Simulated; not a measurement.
B3+, configuration [He].

Method: scalar-relativistic Kohn-Sham, PBE, spin-unpolarised, spherical densities, point nucleus; computed with a radial shooting solver on a logarithmic mesh with Libxc functionals.

Energy parts (eV):
total: -598.351
kinetic: 597.490
electron-nucleus: -1274.585
Hartree: 157.340
exchange-correlation: -78.597

Orbitals (lengths in bohr, moments of r in powers of bohr; <r^-3> diverges for s and p1/2):
orbital	occ.	eigenvalue (eV)	<r>	<r^2>	<r^-3>
1s	2	-231.3817	0.3264	0.1443	-

The highest occupied level is 1s at -231.38 eV. The density falls to 0.001 e/bohr^3 at r = 1.23 bohr.

Cost: the run behind this took 0.04 s (wall time) on one thread (processor not recorded).
